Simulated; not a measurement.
Values are calculated unless marked as measured or tabulated.
These are the eigenvalues of the occupied orbitals of an atom or ion with whole-number occupations (hartree). Code: a radial shooting solver on a logarithmic mesh with Libxc functionals. Model: Dirac Kohn-Sham, Slater X-alpha with alpha = 0.985, spin-unpolarised, spherical densities, finite nucleus; Fermi nuclear charge, rms radius of each element as measured or else 0.836 A^(1/3) + 0.57 fm.

orbital  eigenvalue
1s1/2     -4857.237
2s1/2     -929.1737
2p1/2     -900.1482
2p3/2     -714.9189
3s1/2     -239.6105
3p1/2     -225.8611
3p3/2     -182.4656
3d3/2     -160.3513
3d5/2     -151.7862
4s1/2     -63.48922
4p1/2     -57.06975
4p3/2     -45.39011
4d3/2     -35.08535
4d5/2     -32.96435
4f5/2     -19.34055
4f7/2     -18.75718
5s1/2     -14.72204
5p1/2     -12.09311
5p3/2      -9.12994
5d3/2      -5.23509
5d5/2      -4.79004
6s1/2      -2.39171
6p1/2      -1.60758
6p3/2      -1.13420
5f5/2      -0.58126
5f7/2      -0.52132
7s1/2      -0.38183

Which element is it, and in what charge state? The configuration may be excited. Open shells, if any, fill j = l - 1/2 first.

Answer. Z = 97, berkelium, charge +1: Bk+ in [Rn] 5f9 7s1. The list shows which subshells hold electrons but not how many an open one holds; the 1s level, -4857.2 hartree, gives Z - s = 98.6 by -(Z - s)^2/2, which with screening and relativity narrows Z to a few neighbours, and the depths of the outer levels then fix element, charge and occupations together.

Cost: the calculation behind this needed 0.26 s of wall time on one thread (processor not recorded).
